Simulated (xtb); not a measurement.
xtb input (GFN-FF):

```bash
xtb mol.xyz --gfnff --opt tight --chrg 1 --uhf 0
```
mol.xyz:
```
2

Zn    -0.00000000    -0.00000000    -1.19207630
Br     0.00000000     0.00000000     1.02177969
```

End of the output:

```
         :::::::::::::::::::::::::::::::::::::::::::::::::::::
         ::                     SUMMARY                     ::
         :::::::::::::::::::::::::::::::::::::::::::::::::::::
         :: total energy               1.368487603011 Eh    ::
         :: gradient norm              0.000003013318 Eh/a0 ::
         ::.................................................::
         :: bond energy               -0.045779950723 Eh    ::
         :: angle energy               0.000000000000 Eh    ::
         :: torsion energy             0.000000000000 Eh    ::
         :: repulsion energy           0.001674312399 Eh    ::
         :: electrostat energy         1.413181016199 Eh    ::
         :: dispersion energy         -0.000587774863 Eh    ::
         :: HB energy                  0.000000000000 Eh    ::
         :: XB energy                  0.000000000000 Eh    ::
         :: bonded atm energy          0.000000000000 Eh    ::
         :: external energy            0.000000000000 Eh    ::
         :: add. restraining           0.000000000000 Eh    ::
         :: total charge               1.000000000000 e     ::
         :::::::::::::::::::::::::::::::::::::::::::::::::::::

           -------------------------------------------------
          |                Property Printout                |
           -------------------------------------------------

molecular dipole:
                 x           y           z       tot (Debye)
 q only:        0.000       0.000       0.319       0.811
           -------------------------------------------------
          |                Geometry Summary                 |
           -------------------------------------------------

      molecular mass/u    :      145.2813103
   center of mass at/Å    :        0.0000000       0.0000000       0.0363248
  moments of inertia/u·Å² :        0.0000000E+00   0.2122998E+03   0.2122998E+03
rotational constants/cm⁻¹ :             Infinity   0.7940484E-01   0.7940484E-01

optimized geometry written to: xtbopt.xyz

           -------------------------------------------------
          | TOTAL ENERGY                1.368487603011 Eh   |
          | GRADIENT NORM               0.000003013318 Eh/α |
           -------------------------------------------------
########################################################################
[WARNING] Runtime exception occurred
-1- gfnff_setup: Could not read topology file.
########################################################################

------------------------------------------------------------------------
------------------------------------------------------------------------
 total:
 SCF:
 ANC optimizer:
```
